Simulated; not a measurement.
Results of a calculation; reference values are marked as such.
All-electron atom: Tb3+ in [Xe] 4f8. Level of theory: scalar-relativistic Kohn-Sham, PBE, spin-polarised, spherical densities, finite nucleus; open shells are filled with parallel spins first (spin-orbit coupling, left out, can overturn this in heavy ions); Fermi nuclear charge, rms radius 5.06 fm (a radial shooting solver on a logarithmic mesh with Libxc functionals).

Unscreened Slater integrals over Kohn-Sham orbitals (cm^-1). They are taken over the spin-up orbitals.

\begin{tabular}{lr}
integral & value \\ \hline
F0(4f,4f) & 249780 \\
F2(4f,4f) & 117780 \\
F4(4f,4f) & 73701 \\
F6(4f,4f) & 52966 \\
F0(4f,5p) & 158570 \\
F2(4f,5p) & 55015 \\
G2(4f,5p) & 28594 \\
G4(4f,5p) & 22136 \\
F0(4f,5s) & 177340 \\
G3(4f,5s) & 33407 \\
F0(5p,5p) & 132380 \\
F2(5p,5p) & 71546 \\
F0(5p,5s) & 141270 \\
G1(5p,5s) & 94685 \\
F0(5s,5s) & 152800 \\
\end{tabular}

Derived for the open shells (J is the average intra-shell exchange parameter used in DFT+U). 4f: F4/F2 = 0.626, F6/F2 = 0.450, J = (286 F2 + 195 F4 + 250 F6)/6435 = 9526 cm^-1.

The run behind this took 0.24 s of wall time on one thread (processor not recorded).
